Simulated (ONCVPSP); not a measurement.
# Plane-wave convergence, ONCV potential for Sr (Z = 38)

* Element: Sr
* Generator: ONCVPSP 4.0.1
* Type: optimised norm-conserving Vanderbilt (ONCV)
* Functional: LDA (Perdew-Zunger)
* Relativity: scalar-relativistic
* Frozen core: [Ar] 3d10
* Valence charge: 10
* Reference configuration: 4s2 4p6 5s1.5 5p0.5
* Partial waves: 4s+5s: rc 2.45 bohr, ncon 4, nbas 8, qcut 6.4 1/bohr, 2 projectors; 4p+5p: rc 2.90 bohr, ncon 5, nbas 8, qcut 4.5 1/bohr, 2 projectors; d scattering state at 0.42 Ha: rc 2.45 bohr, ncon 4, nbas 7, qcut 3.9 1/bohr, local
* Local potential: the d channel
* Core correction: Teter function, fcfact 5.25, rcfact 1.55

In the d channel the program set the typed energies aside and used 0.050 Ha.

Task: For each optimised wave give the share of its norm inside rc, the residual kinetic energy above qcut (Ha) and the cutoffs (Ha) for errors of 10, 1, 0.1 and 0.01 mHa per electron.

Result:

```tsv
wave	norm inside rc	residual KE	10 mHa	1 mHa	0.1 mHa	0.01 mHa
4s	0.974	7.0e-09	6.1	10.0	12.8	14.9
5s	0.088	6.9e-09	2.5	8.8	12.3	14.9
4p	0.970	1.1e-05	5.7	7.4	8.8	10.4
5p	0.054	1.3e-06	3.6	5.8	7.6	8.9
d projector 1	0.090	4.7e-04	4.4	6.9	15.0	27.6
```

The occupied waves need 10 Ha and 13 Ha for 1 and 0.1 mHa.

Cost: the ONCVPSP run behind this took 5.2 s (wall time) on one thread (processor not recorded).
